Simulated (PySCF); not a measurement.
Nuclear quadrupole coupling in 4-methylbenzylamine

4-methylbenzylamine, C₈H₁₁N.
Atom-mapped SMILES: `[CH3:1][c:2]1[cH:3][cH:4][c:5]([CH2:6][NH2:7])[cH:8][cH:9]1` (hydrogens: H10, H11, H12 on C1; H13 on C3; H14 on C4; H15, H16 on C6; H17, H18 on N7; H19 on C8; H20 on C9)

Structure used (PBE0-D3(BJ)/def2-SVP), in Å, numbered top down from 1:
```
atom  x, y, z in Å
C1     3.2554    0.4848    0.3417
C2     1.7935    0.2361    0.1042
C3     1.1254    0.8104   -0.9837
C4    -0.2222    0.5510   -1.2204
C5    -0.9563   -0.2907   -0.3776
C6    -2.4375   -0.5080   -0.5840
N7    -3.3029    0.4463    0.0918
C8    -0.2890   -0.8648    0.7096
C9     1.0585   -0.6058    0.9469
H10    3.5608    1.4762   -0.0228
H11    3.5077    0.4208    1.4101
H12    3.8743   -0.2612   -0.1847
H13    1.6738    1.4715   -1.6607
H14   -0.7159    1.0106   -2.0822
H15   -2.6648   -0.4765   -1.6620
H16   -2.7095   -1.5208   -0.2444
H17   -3.1080    0.4317    1.0920
H18   -3.0697    1.3904   -0.2129
H19   -0.8358   -1.5316    1.3836
H20    1.5537   -1.0701    1.8044
```

Field gradients from the PBE0/pcSseg-1 density (PySCF, non-relativistic), principal values in atomic units, ordered |Vxx| ≤ |Vyy| ≤ |Vzz|:

```json
{"atom": "N7", "Vxx": "0.4728", "Vyy": "0.6592", "Vzz": "-1.1320"}
```

Question: Find the asymmetry η = (Vxx − Vyy)/Vzz and the couplings χ = eQV/h (234.96 MHz × Q in barn × V in au), with Q(14N) = 0.02044 b.

Answer: 
| atom | environment | nucleus | η | χzz (MHz) | χxx (MHz) | χyy (MHz) |
| --- | --- | --- | --- | --- | --- | --- |
| N7 | primary amine nitrogen | 14N | 0.16 | -5.44 | 2.27 | 3.17 |

The tensor is traceless: Vxx + Vyy + Vzz = 0.

Question: What is Vzz at N7 in SI units (1 au = 9.71736 × 10²¹ V/m²)?

Answer: -1.1320 au = -11.000 × 10²¹ V/m².

Question: And the gradient at the other heavy atoms, for which no coupling is worked out here?

Answer: 
```
atom                   environment  Vzz (au)     η
  C1          benzylic-type carbon     0.059  0.24
  C2   substituted aromatic carbon     0.311  0.33
  C3            aromatic CH carbon     0.289  0.26
  C4            aromatic CH carbon     0.297  0.27
  C5   substituted aromatic carbon     0.322  0.13
  C6  sp3 carbon bound to nitrogen     0.179  0.66
  C8            aromatic CH carbon     0.297  0.28
  C9            aromatic CH carbon     0.289  0.27
```

Were the hydrogens deuterons (Q(2H) = 0.00286 b), χzz would run from 190 kHz (H16 and H15) to 259 kHz (H18 and H17).

The structure is a single PBE0-D3(BJ)/def2-SVP conformer in the gas phase; no vibrational or solvent corrections. With a basis this small, the couplings can be 20 % off.

Time and hardware: the PBE0/pcSseg-1 NMR shielding run behind this (20 atoms in its input) needed 36 s (wall time) on one thread (processor not recorded).
